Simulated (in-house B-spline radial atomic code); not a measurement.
Inner levels of mendelevium as electrons are removed. A shift is the extra binding of the orbital against the neutral atom ([Rn] 5f13 7s2). The density at the nucleus is averaged over the nuclear charge. Computed with a B-spline radial code for spherical atoms: Dirac-Hartree-Fock, average of the configuration, finite nuclei.

| ion | configuration | shift of 6p3/2 (eV) | shift of 5p3/2 (eV) | shift of 1s1/2 (eV) | radius of 6p3/2 (bohr) | radius of 5p3/2 (bohr) | radius of 1s1/2 (bohr) | Σ<r²> (bohr²) | change of density at nucleus (bohr⁻³) |
| --- | --- | --- | --- | --- | --- | --- | --- | --- | --- |
| Md | [Rn] 5f13 7s2 | 0 | 0 | 0 | 1.6771 | 0.65662 | 0.011811 | 90.283 | - |
| Md+ | [Rn] 5f13 7s1 | 6.5717 | 6.6122 | 6.6329 | 1.6668 | 0.6566 | 0.011811 | 66.814 | -144.6 |
| Md2+ | [Rn] 5f13 | 14.306 | 14.447 | 14.517 | 1.6522 | 0.65657 | 0.011811 | 51.373 | -415.7 |
| Md3+ | [Rn] 5f12 | ? | ? | ? | ? | ? | ? | ? | ? |
| Md4+ | [Rn] 5f11 | 42.724 | 50.091 | 49.655 | 1.5463 | 0.65481 | 0.011811 | 43.894 | 105.8 |
| Md5+ | [Rn] 5f10 | 58.237 | 70.06 | 69.633 | 1.5011 | 0.65361 | 0.011811 | 41.018 | 433 |
| Md6+ | [Rn] 5f9 | 74.482 | 91.2 | 90.998 | 1.4603 | 0.65222 | 0.011811 | 38.496 | 796.7 |
| Md7+ | [Rn] 5f8 | ? | ? | ? | ? | ? | ? | ? | ? |
| Md8+ | [Rn] 5f7 | ? | ? | ? | ? | ? | ? | ? | ? |
| Md9+ | [Rn] 5f6 | 127.06 | 160.57 | 162.54 | 1.3576 | 0.64702 | 0.011811 | 32.36 | 2080.3 |
| Md10+ | [Rn] 5f5 | 145.75 | 185.42 | 188.67 | 1.3285 | 0.64499 | 0.011811 | 30.655 | 2566.9 |

**Question.** Fill in the row of Md3+.

**Answer.** shift of 6p3/2 (eV): 28.031; shift of 5p3/2 (eV): 31.465; shift of 1s1/2 (eV): 31.207; radius of 6p3/2 (bohr): 1.5966; radius of 5p3/2 (bohr): 0.65581; radius of 1s1/2 (bohr): 0.011811; Σ<r²> (bohr²): 47.26; change of density at nucleus (bohr⁻³): -179.7.

**Question.** Fill in the row of Md7+.

**Answer.** shift of 6p3/2 (eV): 91.397; shift of 5p3/2 (eV): 113.39; shift of 1s1/2 (eV): 113.65; radius of 6p3/2 (bohr): 1.4231; radius of 5p3/2 (bohr): 0.65064; radius of 1s1/2 (bohr): 0.011811; Σ<r²> (bohr²): 36.247; change of density at nucleus (bohr⁻³): 1194.

**Question.** Fill in the row of Md8+.

**Answer.** shift of 6p3/2 (eV): 108.94; shift of 5p3/2 (eV): 136.54; shift of 1s1/2 (eV): 137.52; radius of 6p3/2 (bohr): 1.389; radius of 5p3/2 (bohr): 0.64891; radius of 1s1/2 (bohr): 0.011811; Σ<r²> (bohr²): 34.215; change of density at nucleus (bohr⁻³): 1622.4.

Time and hardware: 11 timed runs behind this needed 1.7 to 3.1 s of wall time each (median 2 s), on one thread (processor not recorded).
